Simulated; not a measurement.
Ideal-gas functions of BFH4O2Si (`OB[SiH](O)F`) at 500 K and 1 bar, from a frequency run at PBE0-D4/def2-TZVP.

Molar mass 93.93 g/mol, point group C1 (symmetry number 1), electronic degeneracy 1, moments of inertia 78.991, 209.349, 258.703 u Å². Harmonic wavenumbers (cm⁻¹, unscaled): 43, 171, 180, 247, 293, 375, 601, 633, 747, 824, 845, 887, 899, 950, 994, 1185, 1378, 2198, 2557, 3850, 3919.

Use S(trans) = R[1.5 ln M + 2.5 ln T − 1.1517]; rotational temperatures θ = 24.2544 K / I; S(rot) = R[ln(√π/σ · √(T³/θAθBθC)) + 1.5]; for each mode x = 1.438777 ν̃/T, S = R[x/(eˣ − 1) − ln(1 − e⁻ˣ)] and H = RT x/(eˣ − 1); 1 cm⁻¹ = 0.0119627 kJ/mol; R = 8.31446 J/(mol·K).

**Question.** By hand: the entropy, in J/(mol·K).

**Answer.** Translation 176.3. Rotation: θ = 0.3071, 0.1159, 0.0938 K, giving 118.4. Vibration, mode by mode: 25.69, 14.29, 13.88, 11.33, 9.98, 8.07, 4.72, 4.39, 3.39, 2.85, 2.71, 2.47, 2.40, 2.14, 1.93, 1.25, 0.80, 0.11, 0.04, 0.00, 0.00, in all 112.4. Electronic 0.0. Sum 407.1 J/(mol·K).

**Question.** By hand: H − E and G − E in kJ/mol, counted from the electronic energy.

**Answer.** Zero-point energy ½ × 23776 × 0.0119627 = 142.2; thermal vibration 28.4; translation, rotation and pV give 4 RT = 16.6. H − E = 187.2 kJ/mol, and G − E = 187.2 − 500 × 407.1/1000 = -16.4 kJ/mol.

Vibration gives 28 % of the entropy, 25.7 J/(mol·K) of it from the mode under 150 cm⁻¹: soft modes count most, and the harmonic formula is weakest for them. The sum counts one conformer and one mirror image; others add a mixing term.

Wall times of runs on this molecule (9 atoms): PBE0-D4/def2-TZVP relaxation, 38 s; PBE0-D4/def2-TZVP vibrational analysis, 2.6 min. They ran on 2 threads of Arm Neoverse V1. The hosts were shared, and the program was a development build.
